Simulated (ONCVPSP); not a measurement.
How hard is this curium (Cm) ONCV potential?

* Element: curium
* Generator: ONCVPSP 4.0.1
* Type: optimised norm-conserving Vanderbilt (ONCV)
* Functional: PBE
* Relativity: fully relativistic
* Frozen core: [Xe] 4f14 5d10 5f7
* Valence charge: 11
* Reference configuration: 6s2 6p6 6d1 7s2
* Partial waves: 6s+7s: rc 2.35 bohr, ncon 4, nbas 7, qcut 6.2 1/bohr, 2 projectors; 6p: rc 2.80 bohr, ncon 4, nbas 8, qcut 4.6 1/bohr, 2 projectors, debl 1 Ha; 6d: rc 3.70 bohr, ncon 3, nbas 8, qcut 4.7 1/bohr, 2 projectors, debl 1.6 Ha
* Local potential: polynomial inside 1.65 bohr (lpopt 5, dvloc0 0 Ha)
* Core correction: none

Open shells are filled in proportion to 2j + 1.

Task: For each optimised wave give the share of its norm inside rc, the residual kinetic energy above qcut (Ha) and the cutoffs (Ha) for errors of 10, 1, 0.1 and 0.01 mHa per electron.

Result:

```
               wave  norm inside rc  residual KE  10 mHa  1 mHa  0.1 mHa  0.01 mHa
                 6s           0.977      1.3e-07     8.4   11.4     13.8      15.7
                 7s           0.101      1.8e-07     6.8   10.9     13.8      16.0
           6p j=3/2           0.942      3.8e-07     4.1    5.3      6.4       7.2
p projector 2 j=3/2           0.146      5.1e-06     3.5    4.8      6.0       9.8
           6p j=1/2           0.983      1.7e-06     5.7    7.3      8.6       9.7
p projector 2 j=1/2           0.206      1.0e-06     4.8    6.5      7.9       9.0
           6d j=5/2           0.677      4.6e-10     3.7    5.3      6.7       7.9
d projector 2 j=5/2           0.240      1.7e-08     4.9    6.5      7.5       8.5
           6d j=3/2           0.746      1.1e-09     4.1    5.7      7.0       8.1
d projector 2 j=3/2           0.241      4.0e-08     5.2    6.7      7.9       8.8
```

The occupied waves need 11 Ha and 14 Ha for 1 and 0.1 mHa. Note: no bound ghost flagged; GHOST(+) flagged for s at 69.2 eV, p3/2 at 85.5 eV. 1 of 4 tests not solved or not reliable.

The ONCVPSP run behind this took 6.7 s of wall time on one thread (processor not recorded). Command: `oncvpspr.x < Cm.dat > Cm.out`.
